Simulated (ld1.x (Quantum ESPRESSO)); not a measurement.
# Debugging a pseudopotential input (Pa, ld1.x (Quantum ESPRESSO) 7.5)

Command:

```bash
ld1.x < Pa.in > Pa.out
```

Input:

```
&input
   title='Pa', zed=91., rel=1, dft='PBE', iswitch=3,
   config='[Rn] 5f2 6d1 7s0 7p0',
   nld=4, rlderiv=2.70, eminld=-10.0, emaxld=5.0, deld=0.04
 /
 &inputp
   pseudotype=3, lpaw=.true., tm=.true., lloc=1, rcloc=1.90,
   nlcc=.false.,
   which_augfun='PSQ', rmatch_augfun_nc=.true.,
   file_pseudopw='Pa.UPF', file_wfcaegen='ae.wfc', file_wfcncgen='nc.wfc', file_beta='beta', file_chi='chi', file_wfcusgen='us.wfc'
 /
8
6S  1  0   2.00   0.00  1.90  2.40  0.0
7S  2  0   0.00   0.00  1.90  2.40  0.0
6P  2  1   6.00   0.00  2.35  2.50  0.0
7P  3  1   0.00   0.00  2.35  2.50  0.0
5D  3  2  10.00   0.00  1.20  1.25  0.0
6D  4  2   1.00   0.00  1.20  1.25  0.0
5F  4  3   2.00   0.00  1.10  1.45  0.0
5F  4  3   0.00  -0.30  1.10  1.45  0.0
 &test
   configts(1)='5d10 5f2 6s2 6p6 6d1 7s0 7p0'
 /
```

Output:

```
Program LD1 v.7.5

 %%%%%%%%%%%%%%%%%%%%%%%%%%%%%%%%%%%%%%%%%%%%%%%%%%%%%%%%%%%%%%%%%%%%%%%%%%%%%%
     Error in routine ld1_readin (1):
     only one local channel
 %%%%%%%%%%%%%%%%%%%%%%%%%%%%%%%%%%%%%%%%%%%%%%%%%%%%%%%%%%%%%%%%%%%%%%%%%%%%%%

     stopping ...
```

**Question.** This input was made by a single change from one that runs to its end. What was changed?

**Answer.** The change: lloc set to 1 without reordering the list of waves. The program refuses the input: "ld1_readin: only one local channel".
